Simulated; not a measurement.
All-electron atom: Zr in [Kr] 4d3 5s1 (not the ground configuration). All-electron calculation, scalar-relativistic Kohn-Sham, SCAN, spin-unpolarised, spherical densities, finite nucleus; meta-GGA in the generalised Kohn-Sham scheme; Fermi nuclear charge, rms radius 4.2694 fm. Program: a radial shooting solver on a logarithmic mesh with Libxc functionals.

Normalised radial functions P(r) = r R(r), r in bohr:

r	3p	3d	5s
0.004053	0.0133	0.0001	0.0278
0.005405	0.0224	0.0002	0.0345
0.007267	0.0380	0.0005	0.0422
0.00977	0.0638	0.0012	0.0499
0.01314	0.1057	0.0027	0.0564
0.01752	0.1692	0.0061	0.0592
0.02356	0.2665	0.0135	0.0554
0.03167	0.4027	0.0293	0.0409
0.04224	0.5694	0.0605	0.0136
0.05679	0.7497	0.1224	-0.0270
0.07635	0.8738	0.2351	-0.0711
0.1018	0.8382	0.4153	-0.0977
0.1369	0.5255	0.6851	-0.0822
0.1841	-0.1044	1.0187	-0.0094
0.2475	-0.8916	1.3320	0.0935
0.3301	-1.4786	1.4925	0.1524
0.4438	-1.5778	1.4016	0.0973
0.5967	-1.1691	1.0608	-0.0681
0.7958	-0.6104	0.6339	-0.2239
1.07	-0.2051	0.2755	-0.2278
1.439	-0.0423	0.0836	-0.0282
1.919	-0.0048	0.0163	0.2659
2.58	-0.0002	0.0016	0.4958
3.468	0.0000	0.0001	0.5601
4.663	0.0000	0.0000	0.4473
6.219	0.0000	0.0000	0.2560
8.361	0.0000	0.0000	0.0966
11.24	0.0000	0.0000	0.0225

3p: eigenvalue -321.31 eV, 1 radial node at r = 0.177 bohr, <r> = 0.461 bohr, 90 % of the charge inside 0.698 bohr. 3d: eigenvalue -174.95 eV, 0 radial nodes, <r> = 0.452 bohr, 90 % of the charge inside 0.727 bohr. 5s: eigenvalue -3.852 eV, 4 radial nodes at r = 0.0471, 0.189, 0.535, 1.48 bohr, <r> = 3.93 bohr, 90 % of the charge inside 5.86 bohr.

Time and hardware: the calculation behind this took 0.16 s on one thread (processor not recorded).
